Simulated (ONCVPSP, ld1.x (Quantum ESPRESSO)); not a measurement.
**Pseudopotentials across the periodic table**

Generated with ld1.x 7.5 (TM, RRKJ, ultrasoft, PAW), atompaw 4.2 or ONCVPSP 4.0.1. The cutoff is in Ry: for ld1.x and atompaw files where the sum of valence levels is converged to 10 mRy in a Bessel basis, for ONCV files where the hardest occupied wave has 1 mHa per electron of residual kinetic energy. The error is the largest all-electron minus pseudo excitation energy over each file’s own test configurations (ionisations up to +4, promotions, holes and added fractions of an electron), all of which were solved. The labels leave out finer settings (local radius, basis sizes, second energies), which also bear on the numbers. Spin-polarised tests are not counted. The rows are a selection from randomly drawn settings: files with unsolved tests, undetermined cutoffs or missed reference levels are left out.

A true bound ghost makes a file unfit for plane-wave use even where its test errors are small: the radial tests pick states by their node count and pass the ghost by.

```tsv
element	potential	cutoff (Ry)	largest error (meV)	bound ghosts
Li	ONCV, PBEsol, scalar-relativistic, rc 1.05/1.00/1.05 (spd), local smoothed, core correction no, reference 1s2 2s1, qcut 10.5/9.4/10.7, projectors 2/2/1	85	+705	none
Cu	ONCV, PBE, scalar-relativistic, rc 1.25/1.00/1.60 (spd), local smoothed, core correction yes, reference 3s2 3p6 3d10 4s0.5, qcut 12.1/15.4/11, projectors 2/2/2	89	+871	none
Rb	TM, PBE, scalar-relativistic, rc 2.95/4.05/3.95 (spd), local smoothed, core correction yes, reference 5s1 5p0	8	-5.0	s
Nb	RRKJ, LDA (PZ), scalar-relativistic, rc 2.75/1.70/2.80 (spd), local s, core correction yes, reference 4p6 4d5 5s0 5p0	45	-122	none
Tc	PAW, PBE, scalar-relativistic, rc 2.70/2.90/1.90 (spd), local smoothed, core correction yes, reference 4d5 5s2 5p0	30	-204	none
Er	RRKJ, PBE, fully relativistic, rc 1.90/2.15/3.20 (spd), local s, core correction yes, reference 5s2 5p6 5d1 6s0 6p0	35	+2597	none
Fr	ONCV, LDA (Perdew-Zunger), fully relativistic, rc 2.30/2.60/2.30 (spd), local d, core correction yes, reference 6s2 6p6 7s1, qcut 4.2/6/4.7, projectors 2/2/0	20	-85	none
Np	ONCV, PBE, scalar-relativistic, rc 2.60/3.00/4.00/1.75 (spdf), local smoothed, core correction no, reference 5f4 6s2 6p6 6d1 7s1 7p1, qcut 6/4.7/3.3/8, projectors 2/2/1/2	59	-14	none
Pu	ONCV, BLYP, scalar-relativistic, rc 2.70/2.80/3.25/1.65 (spdf), local smoothed, core correction no, reference 5f5.5 6s2 6p6 6d0.5 7s2, qcut 4.6/3.9/3.8/10.2, projectors 2/2/2/2	83	-18	none
```

Problem. Fill in the row for O: ONCV, PBEsol, scalar-relativistic, rc 0.85/1.75 (sp), local smoothed, core correction no, reference 2s2 2p4, qcut 9.6/9.6, projectors 2/2.

Solution. cutoff 74 Ry, largest error +1342 meV, bound ghosts: none.

Run times: 10 timed runs behind this took 1.7 to 8.2 s of wall time each (median 4.8 s), on one thread (processor not recorded).
